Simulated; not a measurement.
The gradient vanishes at this geometry of borohydride.

```xyz
5

B      0.0000     0.0000     0.0000
H     -0.8096    -0.8170    -0.4716
H      0.1556    -0.2238     1.2129
H     -0.4368     1.1533    -0.1559
H      1.0909    -0.1126    -0.5854
```
Charge -1, spin multiplicity 1.

Problem. A frequency calculation with Hartree-Fock/def2-TZVPD, restricted follows. What does it show?

Solution. Minimum. Modes (cm⁻¹): 1177, 1177, 1177, 1267, 1267, 2234, 2234, 2235, 2316.
